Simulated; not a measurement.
Harmonic frequencies (cm⁻¹) at PBE0-D4/def2-TZVP from the program: 18, 54, 112, 128, 146, 201, 323, 511, 617, 628, 705, 712, 764, 820, 904, 929, 939, 953, 955, 964, 973, 1143, 1261, 1350, 1490, 2211, 2214, 2215, 2239, 2244, 2269, 3022, 3078.

Each molecule was computed in one conformer, which needn't be the lowest.

Q: Which molecule is it?
A. `[SiH3]OC[SiH2]S`
B. `CO[SiH]([SiH3])S`
C. `[SiH3]OCS[SiH3]`
D. `CO[SiH2]S[SiH3]`

A: C.

Wall times of runs on species here: PBE0-D4/def2-TZVP vibrational analysis (4 runs), 2.4 to 10 min each. They ran on 4 threads (processor not recorded). Development build of the program.
